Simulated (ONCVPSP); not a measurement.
Am: one change to an ONCV potential, before and after

```
Element                 : Am (Z = 95)
Generator               : ONCVPSP 4.0.1
Type                    : optimised norm-conserving Vanderbilt (ONCV)
Functional              : PBE
Relativity              : scalar-relativistic
Frozen core             : [Xe] 4f14 5d10
Valence charge          : 17
Reference configuration : 5f6.5 6s2 6p6 6d0.5 7s2
Partial waves           : 6s+7s: rc 2.20 bohr, ncon 4, nbas 7, qcut 6.6 1/bohr, 2 projectors; 6p: rc 1.85 bohr, ncon 4, nbas 8, qcut 4.4 1/bohr, 1 projector; 6d: rc 2.90 bohr, ncon 3, nbas 7, qcut 3.6 1/bohr, 1 projector; 5f: rc 1.50 bohr, ncon 3, nbas 8, qcut 9.3 1/bohr, 1 projector
Local potential         : polynomial inside 1.15 bohr (lpopt 4, dvloc0 0 Ha)
Core correction         : none
```

Change: d: rc 2.28.

Cutoffs: the cutoffs (Ha) at which the residual kinetic energy of the hardest occupied pseudo-wave falls to 1 and 0.1 mHa per electron; they do not see the model core or the augmentation charge, which bear on the density cutoff. Errors are all-electron minus pseudo energies relative to the spin-unpolarised reference configuration.

Q: How do hardness, ghosts and transferability respond?

A: The potential gets neither clearly harder nor softer (39 Ha and 58 Ha → 39 Ha and 58 Ha); both files keep a bound ghost (p, s); of the 4 tests that both files solve, the error grows in 3 and shrinks in 1 by more than 15 % and 0.3 meV (median size 4.1 → 4.4 meV).

| quantity | base | changed |
| --- | --- | --- |
| cutoff, loose | 39 Ha | 39 Ha |
| cutoff, tight | 58 Ha | 58 Ha |
| loose cutoff by channel | s 13 Ha, p 33 Ha, d 4.9 Ha, f 39 Ha | s 13 Ha, p 33 Ha, d 5.0 Ha, f 39 Ha |
| bound ghosts | s, p | s, p |
| GHOST(+) flags under 300 eV | d at 38.3 eV | d at 37.6 eV |
| error for 5f7 6s2 6p6 6d0 7s2, meV [ΔE -1.01 eV] | +3.7 | +4.8 |
| error for 5f7 6s2 6p6 6d0 7s1, meV [ΔE 5.39 eV] | +5.3 | +6.4 |
| error for 5f7 6s2 6p6 6d0 7s0, meV [ΔE 17.26 eV] | +2.9 | +4.1 |
| error for 5f7 6s2 6p6 6d1 7s0, meV [ΔE 7.77 eV] | +4.5 | +2.9 |
| s: phases at 2.23 bohr within 0.05 rad from the reference energy up to (Ha; the scan ends near 5) | to the end of the scan | to the end of the scan |
| p: phases at 1.88 bohr within 0.05 rad from the reference energy up to (Ha; the scan ends near 5) | n/a | n/a |
| f: phases at 1.52 bohr within 0.05 rad from the reference energy up to (Ha; the scan ends near 5) | 2.6 | 2.6 |

 A true bound ghost makes a file unfit for plane-wave use even where its test errors are small: the radial tests pick states by their node count and pass the ghost by.

The phases are scanned on a grid, which can step over a narrow ghost, so a range of agreement may be shorter than given.

Run times: of two timed runs behind this, the shorter took 4.1 s of wall time and the longer 4.2 s, on one thread (processor not recorded).
